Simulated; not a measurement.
Be0.25+, configuration 2s2 1s(up 1, down 0.75) (fractional occupations, a model configuration).

Method: scalar-relativistic Kohn-Sham, PBE, spin-polarised, spherical densities, finite nucleus; Fermi nuclear charge, rms radius 2.519 fm; computed with a radial shooting solver on a logarithmic mesh with Libxc functionals.

Energy parts (hartree):
| part | energy |
|---|---|
| total | -13.61495 |
| kinetic | 13.55460 |
| electron-nucleus | -30.87848 |
| Hartree | 6.16087 |
| exchange-correlation | -2.45193 |

Orbitals (lengths in bohr, moments of r in powers of bohr; r(90%) holds 90 % of the orbital's charge):
orbital  occ.  eigenvalue (hartree)     <r>  r(90%)   <r^4>   <1/r>
1s up       1              -4.34672  0.4100   0.738  0.1397   3.739
1s down  0.75              -4.24019  0.4136   0.745  0.1455   3.713
2s up       1              -0.30498   2.368    3.73   83.33  0.6007
2s down     1              -0.30135   2.388    3.76   85.97  0.5955

The highest occupied level is 2s down at -8.200 eV. The density falls to 0.001 e/bohr^3 at r = 3.93 bohr. Summed over all electrons, <r^2> = 13.90 bohr^2, which gives a Langevin (diamagnetic) susceptibility term of -11 x 10^-6 cm^3/mol.

Time and hardware: the calculation behind this took 0.1 s of wall time on one thread (processor not recorded).
